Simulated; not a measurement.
The numbers below are computed, except where a source is named.
Species: Br4+. Configuration: [Ar] 3d10 4s2 4p1. Level of theory: scalar-relativistic Kohn-Sham, r2SCAN, spin-polarised, spherical densities, finite nucleus; open shells are filled with parallel spins first; meta-GGA in the generalised Kohn-Sham scheme; Fermi nuclear charge, rms radius 4.1629 fm (a radial shooting solver on a logarithmic mesh with Libxc functionals).

Normalised radial functions P(r) = r R(r), r in bohr:

r,4p down
0.004107,0.0031
0.005305,0.0050
0.006908,0.0080
0.008995,0.0129
0.01162,0.0202
0.01513,0.0318
0.0197,0.0492
0.02545,0.0734
0.03314,0.1074
0.04315,0.1509
0.05574,0.1988
0.07258,0.2446
0.0945,0.2682
0.1221,0.2453
0.159,0.1495
0.207,-0.0244
0.2674,-0.2327
0.3482,-0.4021
0.4533,-0.4172
0.5856,-0.2244
0.7625,0.1478
0.9929,0.5597
1.283,0.8338
1.67,0.8553
2.175,0.6238
2.809,0.3216
3.658,0.1036
4.763,0.0199

4p down (empty): eigenvalue -51.005 eV, 2 radial nodes at r = 0.200, 0.693 bohr, <r> = 1.67 bohr, 90 % of the charge inside 2.44 bohr.

Timing: the calculation behind this took 0.17 s of wall time on one thread (processor not recorded).
